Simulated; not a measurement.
Reactions of C3H11BSi (`C[SiH2]B(C)C`).

Isolated molecules relaxed with PBE0-D4/def2-TZVP; ΔE leaves out vibrations. CCSD(T)/CBS adds triple-zeta CCSD(T) − MP2 to the extrapolated MP2 energy (def2 sets, frozen cores). This one scheme is used for every species. DFT in def2-TZVPP. def2 core potentials past Kr. For Ge, In, Se outer-core shells are correlated without core-valence functions, which leaves a few kJ/mol of doubt a bond. Scalar relativity is left out up to krypton. One conformer a species, not always the lowest.

```
                                                                         reaction  PBE0-D4 (kJ/mol)  PBE-D4 (kJ/mol)  CCSD(T)/CBS(def2) (kJ/mol)
             `C[SiH2]B(C)C` + `C[NH][InH][OH]` → `CB[SiH2]C` + `C[N](C)[InH][OH]`                78               77                          75
                `C[SiH2]B(C)C` + `OB(O)O[SiH3]` → `CB(C)[SiH3]` + `COB(O)O[SiH3]`               104              101                         106
                          `C[SiH2]B(C)C` + `N[SiH3]` → `CB(C)N[SiH3]` + `C[SiH3]`              -148             -144                        -154
                 `C[SiH2]B(C)C` + `[NH2][Zn][OH]` → `C[O][Zn][NH2]` + `CB[SiH2]C`               117              117                         119
                               `C[SiH2]B(C)C` + `C[SeH]` → `C[SiH2][Se]C` + `CBC`               -83              -78                         -89
                    `C[SiH2]B(C)C` + `CN(C)[Si]F` → `CB(C)[SiH2]F` + `C[Si]N(C)C`                52               53                          50
  `C[SiH2]B(C)C` + `C[SiH](Cl)S[SiH2]Cl` → `C[SiH2]S[SiH](C)Cl` + `CB(C)[SiH2]Cl`               -12              -11                         -11
                                  `C[SiH2]B(C)C` + `BNC` → `BN(C)[SiH2]C` + `CBC`               -50              -44                         -64
`C[SiH2]B(C)C` + `[SiH3][CH2][GeH2][PH2]` → `C[SiH2][GeH2][PH2]` + `CB(C)C[SiH3]`               -74              -73                         -68
                  `C[SiH2]B(C)C` + `NC[SiH](N)N` → `CB(C)[SiH2]N` + `C[SiH](N)CN`                16               17                          16
```

Largest T1 diagnostic: 0.017, for `[NH2][Zn][OH]`.

Wall-clock times of runs on species here (6 to 16 atoms): PBE-D4/def2-TZVPP single point (29 runs), 0.65 to 11 s each on 2 to 4 threads, plus one NVIDIA H100 GPU for 4 of the runs; CCSD(T)/def2-TZVPP single point (27 runs), 3.6 s to 19 min each on 2 to 4 threads, plus one NVIDIA H100 GPU for 4 of the runs. They ran on various AMD EPYC, Arm Neoverse and Intel Xeon processors (where recorded). Some hosts and some GPUs were shared, so the times are rough. The program was a development build.
